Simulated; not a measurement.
C3H7BO, SMILES `CB/C=C/O`. The species carries charge 0 and has multiplicity 1.

```xyz
12

C     1.594    0.453    0.678
B     0.170    0.048    1.196
C    -1.029   -0.293    0.319
C    -0.952   -0.270   -1.019
O    -1.991   -0.565   -1.815
H     1.865    1.431    1.092
H     2.338   -0.239    1.090
H     1.738    0.495   -0.404
H     0.023    0.006    2.390
H    -1.992   -0.567    0.744
H    -0.029   -0.007   -1.532
H    -1.734   -0.492   -2.738
```

Problem. What are the harmonic wavenumbers in cm⁻¹ at PBE0-D4/def2-TZVP (finite differences of forces, unscaled)? (Best estimate.)

Solution. Computed: 112, 155, 188, 231, 395, 451, 563, 674, 802, 871, 905, 957, 1002, 1049, 1174, 1223, 1275, 1329, 1364, 1365, 1449, 1463, 1698, 2564, 3028, 3083, 3115, 3158, 3164, 3871.

Problem. Is this a minimum?

Solution. Yes, all 30 modes are real.

Problem. Give the ideal-gas thermochemistry at 298.15 K and 1 bar (rigid rotor, harmonic oscillator; point group Cs, symmetry number 1).

Solution. Zero-point energy 255.3 kJ/mol; H(298) − E = 274.9 kJ/mol; entropy 326.6 J/(mol·K), of which translation 161.8, rotation 107.9, vibration 56.8; G(298) − E = 177.6 kJ/mol.

Wall-clock times of runs on this molecule (12 atoms): PBE0-D4/def2-TZVP relaxation, 13 s; PBE0-D4/def2-TZVP vibrational analysis, 72 s. They ran on 4 threads of Intel Xeon 6975P-C. The hosts were shared with other jobs. The program was a development build.
